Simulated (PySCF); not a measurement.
Isomers of C5H14OSi3.

All values: PBE0/pcSseg-1 (PySCF) at GFN2-xTB geometries, gas phase, one conformer each.

Task: Rank by dipole moment, highest first.
A. `[CH:1]#[C:2][CH2:3][C@@H:4]([CH3:5])[Si@@H:6]([SiH3:7])[O:8][SiH3:9]` with C2–C3–C4–C5 66°, C3–C4–Si6–Si7 -57°
B. `[CH2:1]=[C:2]([CH3:3])/[C:4](=[CH:5]/[SiH3:6])[SiH2:7][O:8][SiH3:9]` with C1–C2–C4–C5 -65°, C2–C4–Si7–O8 -111°, C4–Si7–O8–Si9 9°
C. `[CH2:1]=[C:2]([CH3:3])[SiH2:4][O:5][SiH:6]1[CH2:7][SiH2:8][CH2:9]1` with C1–C2–Si4–O5 6°, C2–Si4–O5–Si6 78°, Si4–O5–Si6–C7 -33°, O5–Si6–C7–Si8 105°, Si6–C7–Si8–C9 8°, C7–Si8–C9–Si6 -8°, O5–Si6–C9–Si8 -107°
D. `[O:1]=[CH:2][C:3]([SiH3:4])([SiH3:5])[SiH2:6][CH:7]1[CH2:8][CH2:9]1` with O1–C2–C3–Si4 121°, C2–C3–Si6–C7 68°, C3–Si6–C7–C8 161°

Result: D (2.00 D), B (1.04 D), C (0.83 D), A (0.27 D).

Task: Rank by HOMO–LUMO gap, lowest first.
A. `[CH2:1]=[CH:2][Si@@H:3]([SiH2:4][O:5][SiH3:6])[CH:7]1[CH2:8][CH2:9]1` with C1–C2–Si3–Si4 98°, C2–Si3–Si4–O5 -172°, Si3–Si4–O5–Si6 41°, C2–Si3–C7–C8 -154°
B. `[O:1]=[CH:2][C:3]([SiH3:4])([SiH3:5])[SiH2:6][CH:7]1[CH2:8][CH2:9]1` with O1–C2–C3–Si4 121°, C2–C3–Si6–C7 68°, C3–Si6–C7–C8 161°
C. `[CH:1]#[C:2][CH2:3][C@@H:4]([CH3:5])[Si@@H:6]([SiH3:7])[O:8][SiH3:9]` with C2–C3–C4–C5 66°, C3–C4–Si6–Si7 -57°
D. `[SiH3:1][O:2][SiH2:3]/[CH:4]=[CH:5]/[SiH2:6][CH:7]1[CH2:8][CH2:9]1` with Si1–O2–Si3–C4 65°, O2–Si3–C4–C5 9°, C4–C5–Si6–C7 20°, C5–Si6–C7–C8 -152°
E. `[CH2:1]=[C:2]([CH3:3])[SiH2:4][O:5][SiH:6]1[CH2:7][SiH2:8][CH2:9]1` with C1–C2–Si4–O5 6°, C2–Si4–O5–Si6 78°, Si4–O5–Si6–C7 -33°, O5–Si6–C7–Si8 105°, Si6–C7–Si8–C9 8°, C7–Si8–C9–Si6 -8°, O5–Si6–C9–Si8 -107°
F. `[CH2:1]=[C:2]([CH3:3])/[C:4](=[CH:5]/[SiH3:6])[SiH2:7][O:8][SiH3:9]` with C1–C2–C4–C5 -65°, C2–C4–Si7–O8 -111°, C4–Si7–O8–Si9 9°

Result: F (5.98 eV), B (6.48 eV), A (6.74 eV), D (7.05 eV), C (7.24 eV), E (7.42 eV).

Task: Rank by HOMO energy, highest first.
A. `[CH:1]#[C:2][CH2:3][C@@H:4]([CH3:5])[Si@H:6]([SiH3:7])[O:8][SiH3:9]` with C2–C3–C4–C5 175°, C3–C4–Si6–Si7 -65°, C4–Si6–O8–Si9 46°
B. `[CH:1]#[C:2][SiH2:3][Si@H:4]([O:5][SiH3:6])[CH:7]([CH3:8])[CH3:9]` with C2–Si3–Si4–O5 -156°, Si3–Si4–O5–Si6 -67°, Si3–Si4–C7–C8 -61°
C. `[CH3:1][CH2:2][O:3][C:4]1=[CH:5][SiH2:6][C:7]1([SiH3:8])[SiH3:9]` with C1–C2–O3–C4 180°, C2–O3–C4–C5 0°
D. `[CH:1]#[C:2][Si@@H:3]([CH2:4][CH3:5])[O:6][SiH2:7][SiH2:8][CH3:9]` with C2–Si3–C4–C5 174°, C2–Si3–O6–Si7 -59°, Si3–O6–Si7–Si8 35°, O6–Si7–Si8–C9 169°
E. `[CH2:1]=[C:2]([CH3:3])/[C:4](=[CH:5]/[SiH3:6])[SiH2:7][O:8][SiH3:9]` with C1–C2–C4–C5 -65°, C2–C4–Si7–O8 -111°, C4–Si7–O8–Si9 9°

Result: C (-6.68 eV), E (-7.21 eV), B (-7.48 eV), A (-7.63 eV), D (-7.81 eV).

All values together:

```
                             SMILES  μ (D)  HOMO (eV)  LUMO (eV)  lowest IAO charge (e)  highest IAO charge (e)  lowest Hirshfeld charge (e)  highest Hirshfeld charge (e)
      CCOC1=C[SiH2]C1([SiH3])[SiH3]   2.02      -6.68       0.09             -0.751 (C)             +0.765 (Si)                   -0.236 (C)                   +0.339 (Si)
       C=C(C)[SiH2]O[SiH]1C[SiH2]C1   0.83      -7.57      -0.15             -0.868 (O)             +1.138 (Si)                   -0.296 (O)                   +0.430 (Si)
   [SiH3]/C=C/[Si@@H](O[SiH3])C1CC1   0.88      -7.75      -0.71             -0.885 (O)             +1.149 (Si)                   -0.292 (O)                   +0.425 (Si)
    O=CC([SiH3])([SiH3])[SiH2]C1CC1   2.00      -7.66      -1.18             -0.797 (C)             +0.754 (Si)                   -0.235 (C)                   +0.315 (Si)
 C#CC[C@@H](C)[Si@H]([SiH3])O[SiH3]   1.14      -7.63      -0.34             -0.884 (O)             +0.881 (Si)                   -0.304 (O)                   +0.389 (Si)
       C#C[Si@@H](CC)O[SiH2][SiH2]C   1.07      -7.81      -0.63             -0.882 (O)             +1.153 (Si)                   -0.301 (O)                   +0.441 (Si)
        C#C[SiH2][SiH2]O[Si](C)(C)C   0.69      -7.67      -0.56             -0.880 (O)             +1.286 (Si)                   -0.303 (O)                   +0.468 (Si)
C#CC[C@@H](C)[Si@@H]([SiH3])O[SiH3]   0.27      -7.61      -0.37             -0.887 (O)             +0.890 (Si)                   -0.303 (O)                   +0.394 (Si)
      C#C[SiH2][Si@H](O[SiH3])C(C)C   0.98      -7.48      -0.46             -0.887 (O)             +0.885 (Si)                   -0.303 (O)                   +0.391 (Si)
      [SiH3]O[SiH2]/C=C/[SiH2]C1CC1   0.91      -7.82      -0.77             -0.889 (O)             +1.021 (Si)                   -0.299 (O)                   +0.406 (Si)
   C=C(C)/C(=C/[SiH3])[SiH2]O[SiH3]   1.04      -7.21      -1.23             -0.884 (O)             +0.993 (Si)                   -0.302 (O)                   +0.398 (Si)
     C=C[Si@@H]([SiH2]O[SiH3])C1CC1   0.73      -7.41      -0.67             -0.895 (O)             +0.887 (Si)                   -0.304 (O)                   +0.391 (Si)
```

Conformers: `[CH3:1][CH2:2][O:3][C:4]1=[CH:5][SiH2:6][C:7]1([SiH3:8])[SiH3:9]` with C1–C2–O3–C4 180°, C2–O3–C4–C5 0°; `[CH2:1]=[C:2]([CH3:3])[SiH2:4][O:5][SiH:6]1[CH2:7][SiH2:8][CH2:9]1` with C1–C2–Si4–O5 6°, C2–Si4–O5–Si6 78°, Si4–O5–Si6–C7 -33°, O5–Si6–C7–Si8 105°, Si6–C7–Si8–C9 8°, C7–Si8–C9–Si6 -8°, O5–Si6–C9–Si8 -107°; `[SiH3:1]/[CH:2]=[CH:3]/[Si@@H:4]([O:5][SiH3:6])[CH:7]1[CH2:8][CH2:9]1` with C2–C3–Si4–O5 -2°, C3–Si4–O5–Si6 52°, C3–Si4–C7–C8 -142°; `[O:1]=[CH:2][C:3]([SiH3:4])([SiH3:5])[SiH2:6][CH:7]1[CH2:8][CH2:9]1` with O1–C2–C3–Si4 121°, C2–C3–Si6–C7 68°, C3–Si6–C7–C8 161°; `[CH:1]#[C:2][CH2:3][C@@H:4]([CH3:5])[Si@H:6]([SiH3:7])[O:8][SiH3:9]` with C2–C3–C4–C5 175°, C3–C4–Si6–Si7 -65°, C4–Si6–O8–Si9 46°; `[CH:1]#[C:2][Si@@H:3]([CH2:4][CH3:5])[O:6][SiH2:7][SiH2:8][CH3:9]` with C2–Si3–C4–C5 174°, C2–Si3–O6–Si7 -59°, Si3–O6–Si7–Si8 35°, O6–Si7–Si8–C9 169°; `[CH:1]#[C:2][SiH2:3][SiH2:4][O:5][Si:6]([CH3:7])([CH3:8])[CH3:9]` with C2–Si3–Si4–O5 76°, Si3–Si4–O5–Si6 -29°; `[CH:1]#[C:2][CH2:3][C@@H:4]([CH3:5])[Si@@H:6]([SiH3:7])[O:8][SiH3:9]` with C2–C3–C4–C5 66°, C3–C4–Si6–Si7 -57°; `[CH:1]#[C:2][SiH2:3][Si@H:4]([O:5][SiH3:6])[CH:7]([CH3:8])[CH3:9]` with C2–Si3–Si4–O5 -156°, Si3–Si4–O5–Si6 -67°, Si3–Si4–C7–C8 -61°; `[SiH3:1][O:2][SiH2:3]/[CH:4]=[CH:5]/[SiH2:6][CH:7]1[CH2:8][CH2:9]1` with Si1–O2–Si3–C4 65°, O2–Si3–C4–C5 9°, C4–C5–Si6–C7 20°, C5–Si6–C7–C8 -152°; `[CH2:1]=[C:2]([CH3:3])/[C:4](=[CH:5]/[SiH3:6])[SiH2:7][O:8][SiH3:9]` with C1–C2–C4–C5 -65°, C2–C4–Si7–O8 -111°, C4–Si7–O8–Si9 9°; `[CH2:1]=[CH:2][Si@@H:3]([SiH2:4][O:5][SiH3:6])[CH:7]1[CH2:8][CH2:9]1` with C1–C2–Si3–Si4 98°, C2–Si3–Si4–O5 -172°, Si3–Si4–O5–Si6 41°, C2–Si3–C7–C8 -154°.

Run times: 12 timed runs behind this (PBE0/pcSseg-1 NMR shielding; inputs of 23 atoms) needed 74 s to 2.4 min of wall time each (median 1.9 min), on one thread of Arm Neoverse N1 or Arm Neoverse V1. The hosts were shared with other jobs, which can slow a run.
